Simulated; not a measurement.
Values are calculated unless marked as measured or tabulated.
Task: Valence configurations of Cm I (all share [Rn]). Level of theory: scalar-relativistic Kohn-Sham, r2SCAN, spin-polarised, spherical densities, finite nucleus; open shells are filled with parallel spins first (spin-orbit coupling, left out, can overturn this in heavy ions); meta-GGA in the generalised Kohn-Sham scheme; Fermi nuclear charge, rms radius 5.8153 fm (a radial shooting solver on a logarithmic mesh with Libxc functionals). Order these by energy: 5f6 6d2 7s2; 5f7 6d1 7s1 7p1; 5f8 7s2; 5f6 6d1 7s2 7p1; 5f6.5 6d1.5 7s2; 5f7 6d1 7s1.5 7p0.5; 5f7 6d3; 5f7.5 6d0.5 7s1.5 7p0.5; 5f7 6d1 7s2.

Result: From the lowest, in eV above it: 5f7 6d1 7s2 0.000; 5f8 7s2 0.144; 5f7.5 6d0.5 7s1.5 7p0.5 1.153; 5f7 6d1 7s1.5 7p0.5 1.259; 5f7 6d1 7s1 7p1 2.002; 5f6.5 6d1.5 7s2 3.445; 5f7 6d3 3.447; 5f6 6d2 7s2 7.543; 5f6 6d1 7s2 7p1 10.281. NIST lists [Rn] 5f7 6d1 7s2 as the ground configuration; this level of theory agrees among the configurations tried. The energies are those of spherical high-spin densities, not of single terms. No valid solution was reached for [Rn] 5f8 6d1 7s1.

Cost: 10 timed runs behind this (1 unconverged or failed) lasted 0.32 to 2 s of wall time each (median 0.36 s), on one thread (processor not recorded).
